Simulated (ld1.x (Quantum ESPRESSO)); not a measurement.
# thallium TM: all-electron and pseudo phase curves

- Element: thallium (Tl)
- Generator: ld1.x (Quantum ESPRESSO) 7.5
- Type: norm-conserving Troullier–Martins (Kleinman–Bylander form)
- Functional: PBEsol
- Relativity: scalar-relativistic
- Frozen core: [Xe] 4f14 5d10
- Valence charge: 3
- Reference configuration: 6s1 6p0 (charge +2)
- Partial waves: 6s (bound): rc 2.10 bohr; 6p (bound, empty): rc 1.95 bohr; 6d channel at 0.1 Ry: rc 1.95 bohr
- Local potential: the d channel
- Core correction: none

The phase is arctan(r·u′/u) with u = r·R(r), unwrapped; energies in Ry, scanned from -4 to 5 Ry. A pole is an energy at which the radial function vanishes at the test radius. The pseudo phase is shifted by a multiple of π to meet the all-electron one at the reference energy, and phase errors are pseudo minus all-electron; the curves can meet again beyond the range given. Levels narrower than the energy grid can be missing from the lists of poles.

```csv
channel,radius (bohr),reference energy (Ry),"poles, all-electron","poles, pseudo",unbroken range about the reference energy with phases within 0.05 rad,phase error 1 Ry above the reference energy (rad)
s,2.31,-1.87,0.71,"0.92, 4.50",below 3.1,+0.005
p,2.31,-1.17,2.92,2.81,the whole range,-0.010
d,2.31,0.10,-2.04,none,-0.4 to 0.4,+0.279
```

Note: ghost states, extra bound levels that the all-electron valence spectrum of the same l lacks: s at -891.8 eV, p at -490.2 eV. A true bound ghost makes a file unfit for plane-wave use.

Phases in the s channel:

```csv
E (Ry),all-electron,pseudo
-4.00,1.179,1.183
-3.76,1.140,1.145
-3.52,1.089,1.094
-3.28,1.019,1.025
-3.04,0.921,0.927
-2.80,0.775,0.781
-2.56,0.545,0.551
-2.32,0.190,0.194
-2.08,-0.270,-0.269
-1.84,-0.682,-0.682
-1.60,-0.963,-0.962
-1.36,-1.141,-1.138
-1.12,-1.258,-1.254
-0.88,-1.339,-1.334
-0.64,-1.399,-1.392
-0.40,-1.444,-1.436
-0.16,-1.481,-1.472
0.08,-1.511,-1.500
0.32,-1.536,-1.524
0.56,-1.558,-1.545
0.80,-1.578,-1.563
1.04,-1.596,-1.579
1.28,-1.613,-1.593
1.52,-1.629,-1.606
1.76,-1.644,-1.619
2.00,-1.659,-1.631
2.24,-1.674,-1.642
2.48,-1.690,-1.653
2.72,-1.706,-1.665
2.96,-1.723,-1.676
3.20,-1.741,-1.688
3.44,-1.762,-1.701
3.68,-1.785,-1.717
3.92,-1.811,-1.738
4.16,-1.842,-1.782
4.40,-1.879,-3.362
4.64,-1.925,-4.810
4.88,-1.985,-4.856
```

Time and hardware: the run behind this took 4.3 s (wall time) on one thread (processor not recorded).
